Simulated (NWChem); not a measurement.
```csv
,SMILES,formula,geometry optimised at
A,O=C[SiH2]CO,C2H6O2Si,B3LYP/6-31G* (spherical d)
B,F[Si@H]1CCO1,C2H5FOSi,PBE0/def2-SVP
C,F[SiH]1COC1,C2H5FOSi,PBE0/def2-SVP
D,C[SiH2]C(=O)O,C2H6O2Si,B3LYP/6-31G* (spherical d)
```

Question: Rank by dipole moment, lowest first, as NWChem gives it at PBE0/def2-TZVP. Flexible species stand in one conformer each, which need not be the lowest.

Answer: C (0.29 D), D (1.03 D), A (1.70 D), B (2.42 D)
